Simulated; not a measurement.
`C[CH2][In]([OH])[Cl]` + `C#N` → `CCC#N` + `[OH][InH][Cl]` at 500 K and 1 bar (formal exchange of groups at a C–In bond).

Program: an electronic-structure code. Geometries: PBE0-D4/def2-TZVP. ΔE: electronic, gas phase. CCSD(T)/CBS adds triple-zeta CCSD(T) − MP2 to the extrapolated MP2 energy (def2 sets, frozen cores). This one scheme is used for every species. Elements past krypton have def2 core potentials. For In outer-core shells are correlated without core-valence functions, which leaves a few kJ/mol of doubt a bond. Each species was taken in one conformer, which may not be the lowest.

```csv
species,CCSD(T)/CBS energy (Eh),H − E (kJ/mol),S (J/(mol·K))
`C[CH2][In]([OH])[Cl]`,-804.55778,259.4,473.1
`C#N`,-93.32098,60.1,220.8
`CCC#N`,-171.85534,227.8,328.5
`[OH][InH][Cl]`,-726.02900,85.2,354.8
```

H − E and S are ideal-gas, rigid-rotor, harmonic terms from PBE0-D4/def2-TZVP, for one conformer and one mirror image of each species. 1 Eh = 2625.50 kJ/mol, R = 8.31446 J/(mol·K).

Task: By hand: ΔE, ΔH, ΔS and ΔG.

Result: ΔE = (-171.85534) + (-726.02900) − (-804.55778) − (-93.32098) = -0.00558 Eh = -14.7 kJ/mol. Δ(H − E) = 227.8 + 85.2 − 259.4 − 60.1 = -6.5, so ΔH = -21.2 kJ/mol. ΔS = 328.5 + 354.8 − 473.1 − 220.8 = -10.6 J/(mol·K). ΔG = -21.2 − 500 × (-10.6)/1000 = -15.9 kJ/mol.

Task: By hand: the equilibrium constant, and the temperature at which ΔG would vanish if ΔH and ΔS stayed fixed.

Result: log₁₀ K = −ΔG/(RT ln 10) = 1.7. ΔG = 0 at ΔH/ΔS = 2000 K, though so small a ΔS makes that figure unsure.

The number of gas molecules stays the same, so ΔS is small and ΔH decides. A doubt of 5 kJ/mol in ΔE shifts log₁₀ K by 0.5 here. Other conformers and mirror images would add mixing entropy, several J/(mol·K) or more a flexible species. Modes under 60 cm⁻¹, often nearly free rotors, make the harmonic entropy too high. These are equilibria of isolated gas molecules and say nothing of rates. Largest T1 diagnostic: 0.015 (customary marks: 0.02 for closed shells, 0.045 for open ones).

Wall times of runs on species here (3 to 11 atoms): PBE0-D4/def2-TZVP relaxation (4 runs), 1.3 s to 2.6 min each; PBE0-D4/def2-TZVP vibrational analysis (4 runs), 3.6 s to 3.3 min each. They ran on 2 to 4 threads of AMD EPYC 7B13 or Arm Neoverse V1 (where recorded). Some hosts were shared with other jobs. The program was a development build.
